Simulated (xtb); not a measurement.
O₂ (SMILES O=O), triplet, geometry from GFN2-xTB; xtb with GFN2-xTB.

Starting point, a job that works:

Here is a job for xtb.
```
$ xtb mol.xyz --gfn 2 --chrg 0 --uhf 2 --json

# file mol.xyz
2

O     -0.00000000    -0.00000000    -0.60491107
O      0.00000000     0.00000000     0.60491107
```

It converges to -7.90412 Eh.

Edit:
```diff
-$ xtb mol.xyz --gfn 2 --chrg 0 --uhf 2 --json
+$ xtb mol.xyz --gfn 3 --chrg 0 --uhf 2 --json
```

Task: Predict the outcome of the edited job.

Result: --gfn 3 names no method. The program accepts it and gives the same energy as the correct input, -7.90412 Eh, so here the slip does no harm.

Edit:
```diff
 2
-
```

Task: Predict the outcome of the edited job.

Result: The XYZ file lacks its comment line. The program stops before any SCF cycle: `-1- Error: Atom number missmatch in xyz file`.

Edit:
```diff
-$ xtb mol.xyz --gfn 2 --chrg 0 --uhf 2 --json
+$ xtb mol.xyz --gfn 2 --chrg 0 --uhf 3 --json
```

Task: Predict the outcome of the edited job.

Result: --uhf was given the multiplicity, not the number of unpaired electrons. The program accepts it and gives the same energy as the correct input, -7.90412 Eh, so here the slip does no harm.

Edit:
```diff
-O      0.00000000     0.00000000     0.60491107
+O     0.00000000    0.00000000   -0.06049111
```

Task: What happens when this is run?

Result: Atom 2 was placed far too close to atom 1. The run ends without an error, but with the wrong result: -2.66330 Eh against -7.90412 Eh for the correct input (5.24 Eh). Signs: gap 950.54 eV in place of 15.43 eV; gradient norm 29.119 Eh/bohr in place of 0.000 Eh/bohr.
